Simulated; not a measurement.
Species: Pd4+. Configuration: [Ar] 3d10 4s2 4p4 4d6 5s2 (not the ground configuration). All-electron calculation, scalar-relativistic Kohn-Sham, LDA (Slater exchange, Perdew-Wang correlation), spin-polarised, spherical densities, finite nucleus; open shells are filled with parallel spins first (spin-orbit coupling, left out, can overturn this in heavy ions); Fermi nuclear charge, rms radius 4.5318 fm. Program: a radial shooting solver on a logarithmic mesh with Libxc functionals.

Normalised radial functions P(r) = r R(r), r in bohr:

```
   r/bohr * 4s down, o 5s down (the largest magnitude, 1.23, reaches the edge; | marks zero, & curves that meet)
 0.001088                             o*
  0.00165                             |o*
 0.002501                             |o*
 0.003791                             |o *
 0.005747                             | o *
 0.008711                             | o  *
  0.01321                             |  o  *
  0.02002                             | o   *
  0.03035                             |o *
    0.046                           *o|
  0.06973                     *    o  |
   0.1049                    *    o   |
    0.159                             &
    0.241                             |     o      *
   0.3653                             |   o      *
   0.5537                *      o     |
   0.8394  *                  o       |
    1.272             *               |      o
    1.929                         *   |                 o
    2.924                             *          o
    4.432                             * o
    6.719                             &
```

4s down: eigenvalue -153.42 eV, 3 radial nodes at r = 0.0401, 0.161, 0.450 bohr, <r> = 0.917 bohr, 90 % of the charge inside 1.33 bohr. 5s down: eigenvalue -46.089 eV, 4 radial nodes at r = 0.0401, 0.160, 0.434, 1.09 bohr, <r> = 2.15 bohr, 90 % of the charge inside 3.05 bohr.

Run time: the run behind this needed 0.22 s of wall time on one thread (processor not recorded).
